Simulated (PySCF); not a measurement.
Compound: C3H9OSi (doublet state).
Geometry (GFN2-xTB, Å), atoms numbered from 1 in this order:
```xyz
14
C3H9OSi angstrom
C     -1.529   -0.854    0.101
C     -0.303   -0.119    0.636
C     -0.382    1.377    0.344
O      0.833   -0.670    0.034
Si     2.388   -0.716    0.510
H     -2.431   -0.483    0.580
H     -1.608   -0.706   -0.974
H     -1.434   -1.919    0.297
H     -0.242   -0.267    1.726
H     -1.266    1.805    0.808
H      0.501    1.881    0.731
H     -0.429    1.539   -0.731
H      2.953   -1.473   -0.588
H      2.950    0.604    0.783
```

The hyperfine couplings belong to this conformer and change with its torsions.

As a line formula: `CC(C)O[SiH2]` [radical].

Computed, not measured: PySCF, UKS B3LYP, pcH-1 on C H O Si, non-relativistic, mean-field spin-orbit, GIAO. Isolated species at its GFN2-xTB geometry (one conformer only). The geometry wasn't refined by DFT: couplings that depend on bond lengths, twists or pyramidal angles can differ widely from those at the functional's own minimum, by a factor of two or more for some ions and for spin on atoms past the first row. Stability of the SCF solution: not tested.

Problem. What are g_iso and the isotropic 29Si coupling of Si5?

Solution. g_iso = 2.00277 and a = -500.67 MHz, or -17.861 mT (Mulliken spin population +0.85). 29Si makes up about 4.7 % of the natural element, so this concerns labelled samples or satellites.

Problem. Take this nucleus alone (I = 1/2, g_N = -1.1106) with S = 1/2. Where do its 2 lines fall at 9.57 GHz to first order, to second order and exactly?

Solution. First order: B = B0 − a·mI with B0 = 341.405 mT. Second order subtracts a²[I(I+1) − mI²]/(2B0). The exact fields come from the Breit–Rabi levels of H = g μB B Sz − g_N μN B Iz + a S·I.

```json
{"mI": "−1/2", "first order (mT)": "332.474", "second order (mT)": "332.240", "exact (mT)": "332.234", "exact − first order": "-0.240"}
{"mI": "+1/2", "first order (mT)": "350.335", "second order (mT)": "350.102", "exact (mT)": "350.108", "exact − first order": "-0.228"}
```

Problem. Someone takes the midpoint and the distance of the outer exact lines at face value. What g and a result?

Solution. Their midpoint, 341.171 mT, gives an apparent g of 2.00414 (true 2.00277), and their distance over 2I an apparent |a| of 17.873 mT (true 17.861).

Problem. What levels remain at zero field?

Solution. F = I ± 1/2 = 1 and 0, at a·I/2 = -125.2 MHz and −a(I+1)/2 = +375.5 MHz, that is |a|(I + 1/2) = 500.7 MHz apart; F = 1 lies lower.

Other couplings of abundant isotopes, left aside here: 2 × 1H 91 MHz, 1 × 1H 6 MHz.

Class means assume fast exchange of nuclei equivalent by connectivity; if that motion is slow, each nucleus keeps its own coupling. The 1H value of +91.3 MHz is a mean of couplings from 71.4 to 111.3 MHz in this one geometry, not an average over conformers.

The run took 44 s (with the writing of density and orbital grids) on an Arm Neoverse V1 with one thread, shared host with 32 logical CPUs at a one-minute load of 26, and the process peaked at 0.86 GiB of memory.
